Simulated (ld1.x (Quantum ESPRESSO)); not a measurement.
# Cm PAW: all-electron and pseudo phase curves

ld1.x (Quantum ESPRESSO) 7.5 input, shortened:

```
&input
   title='Cm', zed=96., rel=1, dft='WC', iswitch=3,
   config='[Rn] 5f7 6d1 7s1 7p0'
 /
 &inputp
   pseudotype=3, lpaw=.true., tm=.true., lloc=-2, rcloc=2.15,
   nlcc=.true., new_core_ps=.true., rcore=1.50,
   which_augfun='BESSEL', rmatch_augfun=1.05
 /
8
6S  1  0   2.00   0.00  1.70  1.80  0.0
7S  2  0   1.00   0.00  1.70  1.80  0.0
6P  2  1   6.00   0.00  2.25  2.95  0.0
7P  3  1   0.00   0.00  2.25  2.95  0.0
5D  3  2  10.00   0.00  1.10  1.45  0.0
6D  4  2   1.00   0.00  1.10  1.45  0.0
5F  4  3   7.00   0.00  1.35  1.50  0.0
5F  4  3   0.00   2.00  1.35  1.50  0.0
 &test
   configts(1)='5d10 5f7 6s2 6p6 6d1 7s1 7p0'
 /
```

The phase is arctan(r·u′/u) with u = r·R(r), unwrapped; energies in Ry, scanned from -11 to 5 Ry. A pole is an energy at which the radial function vanishes at the test radius. The pseudo phase is shifted by a multiple of π to meet the all-electron one at the reference energy, and phase errors are pseudo minus all-electron; the curves can meet again beyond the range given. Levels narrower than the energy grid can be missing from the lists of poles.

| channel | radius (bohr) | reference energy (Ry) | poles, all-electron | poles, pseudo | unbroken range about the reference energy with phases within 0.05 rad | phase error 1 Ry above the reference energy (rad) |
| --- | --- | --- | --- | --- | --- | --- |
| s | 3.21 | -0.73 | -4.57, 1.03 | -4.57, 1.03 | the whole range | -0.000 |
| p | 3.21 | -0.40 | -2.28, 2.64 | -4.29, -2.28, 3.11 | -4.2 to 3.5 | +0.025 |
| d | 3.21 | -0.58 | 0.08 | 0.08 | below 1.7 | +0.002 |
| f | 3.21 | -0.97 | -0.93, 2.77 | -0.93, 2.77 | the whole range | +0.000 |

The ghost test of this file was not conclusive. Its overlap operator is not positive definite in a basis up to 400 Ry (lowest eigenvalue p -0.17), so the file is unfit for use: the generalised eigenproblem breaks down once the basis is large enough, and its test numbers describe a broken file.

Phases in the p channel:

| E (Ry) | all-electron | pseudo |
| --- | --- | --- |
| -11.00 | 1.472 | 4.614 |
| -10.52 | 1.470 | 4.612 |
| -10.04 | 1.467 | 4.609 |
| -9.56 | 1.464 | 4.606 |
| -9.08 | 1.461 | 4.603 |
| -8.60 | 1.457 | 4.600 |
| -8.12 | 1.453 | 4.596 |
| -7.64 | 1.449 | 4.592 |
| -7.16 | 1.444 | 4.587 |
| -6.68 | 1.439 | 4.582 |
| -6.20 | 1.433 | 4.576 |
| -5.72 | 1.425 | 4.570 |
| -5.24 | 1.417 | 4.562 |
| -4.76 | 1.406 | 4.556 |
| -4.28 | 1.392 | 1.306 |
| -3.80 | 1.373 | 1.368 |
| -3.32 | 1.342 | 1.340 |
| -2.84 | 1.263 | 1.262 |
| -2.36 | -1.409 | -1.409 |
| -1.88 | -1.748 | -1.748 |
| -1.40 | -1.828 | -1.827 |
| -0.92 | -1.921 | -1.921 |
| -0.44 | -2.102 | -2.102 |
| 0.04 | -2.652 | -2.648 |
| 0.52 | -3.893 | -3.868 |
| 1.00 | -4.389 | -4.368 |
| 1.48 | -4.556 | -4.535 |
| 1.96 | -4.640 | -4.617 |
| 2.44 | -4.694 | -4.666 |
| 2.92 | -4.736 | -4.701 |
| 3.40 | -4.773 | -4.728 |
| 3.88 | -4.814 | -4.751 |
| 4.36 | -4.865 | -4.772 |
| 4.84 | -4.945 | -4.792 |

The calculation behind this took 2.3 s of wall time on one thread (processor not recorded).
